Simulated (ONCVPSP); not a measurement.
Scattering properties, ONCV potential for titanium (Ti)

```
Element                 : Ti
Generator               : ONCVPSP 4.0.1
Type                    : optimised norm-conserving Vanderbilt (ONCV)
Functional              : PBEsol
Relativity              : fully relativistic
Frozen core             : [Ar]
Valence charge          : 4
Reference configuration : 3d2 4s1.5 4p0.5
Partial waves           : 4s: rc 2.55 bohr, ncon 3, nbas 7, qcut 3.1 1/bohr, 2 projectors, debl 2.8 Ha; 4p: rc 3.50 bohr, ncon 4, nbas 7, qcut 2 1/bohr, 1 projector; 3d: rc 1.60 bohr, ncon 3, nbas 8, qcut 9.7 1/bohr, 2 projectors, debl 0.4 Ha
Local potential         : polynomial inside 1.20 bohr (lpopt 4, dvloc0 1 Ha)
Core correction         : none
```

Open shells are filled in proportion to 2j + 1.

The phase is arctan(r·R′/R) of the radial function R(r), unwrapped; energies in Ha, scanned from -2 to 5 Ha. A pole is an energy at which the radial function vanishes at the test radius. The pseudo phase is shifted by a multiple of π to meet the all-electron one at the reference energy, and phase errors are pseudo minus all-electron; the curves can meet again beyond the range given. Levels narrower than the energy grid can be missing from the lists of poles. n/a: not evaluated, since a narrow level or a reset projector energy made the automatic matching unsafe.

Q: For each channel, where are the poles, and over which energies does the pseudopotential scatter like the atom?

A:

```json
{"channel": "s", "radius (bohr)": "2.58", "reference energy (Ha)": "-0.18", "poles, all-electron": "1.20", "poles, pseudo": "0.50, 1.21", "unbroken range about the reference energy with phases within 0.05 rad": "below 0.5", "phase error 1 Ha above the reference energy (rad)": "-3.136"}
{"channel": "p3/2", "radius (bohr)": "3.55", "reference energy (Ha)": "-0.06", "poles, all-electron": "0.52, 2.65", "poles, pseudo": "0.18, 0.64, 2.80", "unbroken range about the reference energy with phases within 0.05 rad": "n/a", "phase error 1 Ha above the reference energy (rad)": "n/a"}
{"channel": "p1/2", "radius (bohr)": "3.55", "reference energy (Ha)": "-0.07", "poles, all-electron": "0.51, 2.63", "poles, pseudo": "0.20, 0.63, 2.80", "unbroken range about the reference energy with phases within 0.05 rad": "n/a", "phase error 1 Ha above the reference energy (rad)": "n/a"}
{"channel": "d5/2", "radius (bohr)": "1.62", "reference energy (Ha)": "-0.18", "poles, all-electron": "0.67", "poles, pseudo": "0.67", "unbroken range about the reference energy with phases within 0.05 rad": "the whole range", "phase error 1 Ha above the reference energy (rad)": "+0.000"}
{"channel": "d3/2", "radius (bohr)": "1.62", "reference energy (Ha)": "-0.18", "poles, all-electron": "0.66", "poles, pseudo": "0.66", "unbroken range about the reference energy with phases within 0.05 rad": "the whole range", "phase error 1 Ha above the reference energy (rad)": "+0.000"}
```

Note: no bound ghost flagged; GHOST(+) flagged for p3/2 at 5.6 eV, p1/2 at 6.0 eV, s at 13.8 eV.

Phases in the s channel:

| E (Ha) | all-electron | pseudo |
| --- | --- | --- |
| -1.98 | 1.317 | 1.291 |
| -1.62 | 1.256 | 1.241 |
| -1.26 | 1.171 | 1.159 |
| -0.90 | 1.009 | 0.998 |
| -0.54 | 0.577 | 0.568 |
| -0.18 | -0.518 | -0.518 |
| 0.18 | -1.170 | -1.176 |
| 0.54 | -1.395 | -4.457 |
| 0.90 | -1.506 | -4.644 |
| 1.26 | -1.582 | -4.723 |
| 1.62 | -1.648 | -4.790 |
| 1.98 | -1.724 | -4.867 |
| 2.34 | -1.845 | -4.987 |
| 2.70 | -2.146 | -5.287 |
| 3.06 | -3.345 | -6.513 |
| 3.42 | -4.244 | -7.410 |
| 3.78 | -4.466 | -7.629 |
| 4.14 | -4.559 | -7.724 |
| 4.50 | -4.613 | -7.783 |
| 4.86 | -4.650 | -7.828 |

The ONCVPSP run behind this took 5.5 s (wall time) on one thread (processor not recorded).
